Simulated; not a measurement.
The numbers below are computed, except where a source is named.
Species: the rutherfordium ion Rf5+. Configuration: [Xe] 4f14 5d10 5f13 6s1 6p6 6d1 (not the ground configuration). Code: a radial shooting solver on a logarithmic mesh with Libxc functionals. Model: scalar-relativistic Kohn-Sham, B86b exchange with PBE correlation, spin-polarised, spherical densities, point nucleus; open shells are filled with parallel spins first (spin-orbit coupling, left out, can overturn this in heavy ions).

Normalised radial functions P(r) = r R(r), r in bohr:

```
   r/bohr * 6s up, o 5f up, + 6d up (the largest magnitude, 1.12, reaches the edge; | marks zero, & curves that meet)
 0.001594                             &  *
 0.002495                             &   *
 0.003906                             &   *
 0.006113                             &  *
 0.009568                             & *
  0.01498                           * &
  0.02344                        *    o+
  0.03669                        *    |o +
  0.05742                             | &  +
  0.08987                             |   + o *
   0.1407                           *+|            o
   0.2202                  *   +      |             o
   0.3446                             &         *
   0.5394       o                     |        *+
   0.8442  o   *                     +|
    1.321      *    +  o              |
    2.068           +           * o   |
    3.237                       +     &
    5.067                            +&
```

6s up: eigenvalue -139.15 eV, 5 radial nodes at r = 0.0120, 0.0513, 0.133, 0.289, 0.611 bohr, <r> = 1.11 bohr, 90 % of the charge inside 1.57 bohr. 5f up: eigenvalue -80.549 eV, 1 radial node at r = 0.343 bohr, <r> = 0.897 bohr, 90 % of the charge inside 1.38 bohr. 6d up: eigenvalue -51.960 eV, 3 radial nodes at r = 0.131, 0.339, 0.824 bohr, <r> = 1.84 bohr, 90 % of the charge inside 2.66 bohr.

Timing: the calculation behind this took 0.4 s of wall time on one thread (processor not recorded).
